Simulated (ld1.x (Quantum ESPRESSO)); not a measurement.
# Pseudopotential generation for erbium: PAW, LDA (PZ), scalar-relativistic.

Er, PAW, made with ld1.x (Quantum ESPRESSO) 7.5 (LDA (PZ), scalar-relativistic). Core [Kr] 4d10, reference 4f12 5s2 5p6 5d0 6s2 6p0. Waves: 5s (bound): rcut 1.60, rcutus 2.00 bohr; 6s (bound): rcut 1.60, rcutus 2.00 bohr; 5p (bound): rcut 2.25, rcutus 2.50 bohr; 6p (bound, empty): rcut 2.25, rcutus 2.50 bohr; 5d (bound, empty): rcut 1.90, rcutus 2.45 bohr; 5d channel at 1.1 Ry: rcut 1.90, rcutus 2.45 bohr; 4f (bound): rcut 0.70, rcutus 0.85 bohr; 4f channel at 1.15 Ry: rcut 0.70, rcutus 0.85 bohr. Local part: all-electron potential smoothed inside 1.70 bohr (lloc = -1). Core correction: Bessel-smoothed model core inside 0.90 bohr. Augmentation charge: BG, radius 0.75 bohr.

All-electron outer shells of the reference configuration (LDA (PZ), scalar-relativistic, ld1.x):

```csv
shell,level (eV),outermost node (bohr),outermost maximum (bohr)
4p,-313.93,0.27,0.49
4d,-165.20,0.25,0.51
5s,-52.01,0.60,1.11
5p,-26.52,0.65,1.28
6s,-3.99,1.52,3.30
4f,-3.35,–,0.51
6p,-1.18,1.87,4.74
5d,-1.08,0.73,2.13
```

(1) Is the overlap operator S = 1 + Σ q|β⟩⟨β| positive definite (Bessel basis up to 400 Ry)?

## Answers

(1) No: its lowest eigenvalue is -0.267, in the p channel, so the generalised eigenproblem breaks down once the basis is large enough.

Its largest configuration-test error is -58 meV (4f12 5s2 5p6 5d0 6s0 6p0). Test run stopped at test 3 of 9 (negative rho).

The ghost test of this file was not conclusive. Its overlap operator is not positive definite in a basis up to 400 Ry (lowest eigenvalue p -0.27), so the file is unfit for use: the generalised eigenproblem breaks down once the basis is large enough, and its test numbers describe a broken file.

The run behind this needed 2.4 s of wall time on one thread (processor not recorded).
